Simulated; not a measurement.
Program: an electronic-structure code. Geometries: PBE0-D4/def2-TZVP. ΔE: electronic, gas phase. CCSD(T)/CBS is the MP2 limit (def2-TZVPP, def2-QZVPP) plus CCSD(T) − MP2 in def2-TZVPP, frozen cores. This one scheme is used for every species. Functionals use def2-TZVPP. B3LYP here is the variant with VWN-RPA as its local correlation; programs differ in this. Each species was taken in one conformer, which may not be the lowest.

Reaction (formal exchange of groups at the Al–S bond): `[CH3][AlH][SH]` + `FCC1CC1` → `[CH3][AlH][CH]1CC1` + `FCS`

| level | ΔE (kcal/mol) | difference from CCSD(T)/CBS |
| --- | --- | --- |
| PBE0-D4 | 34.8 | -0.3 |
| B3LYP-D4 | 34.0 | -1.1 |
| ωB97X-V | 34.8 | -0.3 |
| B2PLYP | 35.0 | -0.1 |
| PBE | 33.5 | -1.6 |
| r2SCAN | 35.1 | 0.0 |
| PBE0 | 35.1 | 0.0 |
| HF/def2-TZVPP | 38.3 | 3.2 |
| CCSD/def2-TZVPP | 35.8 | 0.7 |
| MP2/CBS(def2) | 35.1 | 0.0 |
| CCSD(T)/CBS | 35.1 | 0 |

Largest T1 diagnostic among the species: 0.011.

In def2-TZVPP, CCSD(T) changes the Hartree–Fock value by −3.0 kcal/mol (the triples alone add −0.6 kcal/mol) and MP2 changes it by −3.0 kcal/mol. From PBE to PBE0 (25 % exact exchange), in def2-TZVPP and without D4, ΔE moves by +1.6 kcal/mol.

CCSD(T)/CBS has its own doubt, a few kJ/mol and more with outer-core shells, so smaller differences from it don't rank the levels.

Wall-clock times of runs on species here (6 to 14 atoms): PBE0-D4/def2-TZVPP single point (4 runs), 1.4 to 3.8 s each; PBE0-D4/def2-TZVP vibrational analysis (3 runs), 38 s to 2.4 min each. They ran on 2 to 4 threads of Arm Neoverse V1 (where recorded). Some hosts were shared with other jobs. The program was a development build.
